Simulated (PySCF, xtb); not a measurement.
C3H7BO2, SMILES CB1OC[C@H]1O.

xtb with GFN2-xTB at its own geometry gives an orbital gap of 5.19 eV and a dipole moment of 1.96 D.

The structure is a stationary point at B3LYP-D3(BJ)/def2-SVP. The structure was generated by enumeration; whether it is a known compound was not checked. The values are those of a single conformer.

Question: What does PBE/def2-TZVP (PySCF) give? (The exact figures need the calculation; the answer reports its results.)

Answer: gap 5.13 eV (levels -6.16 and -1.03 eV), dipole 2.02 D.
